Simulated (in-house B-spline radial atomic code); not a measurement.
Inner levels of oganesson as electrons are removed. A shift is the extra binding of the orbital against the neutral atom ([Rn] 5f14 6d10 7s2 7p6). The density at the nucleus is averaged over the nuclear charge. Computed with a B-spline radial code for spherical atoms: Dirac-Hartree-Fock, average of the configuration, finite nuclei.

For ions that NIST doesn't list, the configuration is carried over from the isoelectronic series.

| ion | configuration | shift of 1s1/2 (eV) | radius of 1s1/2 (bohr) | Σ<r²> (bohr²) | change of density at nucleus (bohr⁻³) |
| --- | --- | --- | --- | --- | --- |
| Og109+ | [He] 2s2 2p5 | 14874.9 | 0.0088063 | 0.01181 | -3.71271e+06 |
| Og110+ | [He] 2s2 2p4 | ? | ? | ? | ? |
| Og111+ | [He] 2s2 2p3 | 16835.1 | 0.0087955 | 0.0083033 | -4.28187e+06 |
| Og112+ | [He] 2s2 2p2 | 17826.2 | 0.00879 | 0.0065995 | -4.57372e+06 |
| Og113+ | [He] 2s2 2p1 | 18824.6 | 0.0087844 | 0.0049276 | -4.87055e+06 |
| Og114+ | [He] 2s2 | 19830.4 | 0.0087788 | 0.0032872 | -5.17245e+06 |
| Og115+ | [He] 2s1 | ? | ? | ? | ? |
| Og116+ | 1s2 | 21858.3 | 0.0087722 | 0.00022851 | -1.37387e+07 |
| Og117+ | 1s1 | 24942.1 | 0.0087239 | 0.00011301 | -3.14264e+07 |

Task: Fill in the row of Og110+.

Result: shift of 1s1/2 (eV): 15851.4; radius of 1s1/2 (bohr): 0.0088009; Σ<r²> (bohr²): 0.01004; change of density at nucleus (bohr⁻³): -3.9949e+06.

Task: Fill in the row of Og115+.

Result: shift of 1s1/2 (eV): 20841.1; radius of 1s1/2 (bohr): 0.008778; Σ<r²> (bohr²): 0.0017473; change of density at nucleus (bohr⁻³): -9.42398e+06.

Timing: 10 timed runs behind this took 0.1 to 3.4 s of wall time each (median 0.4 s), on one thread (processor not recorded).
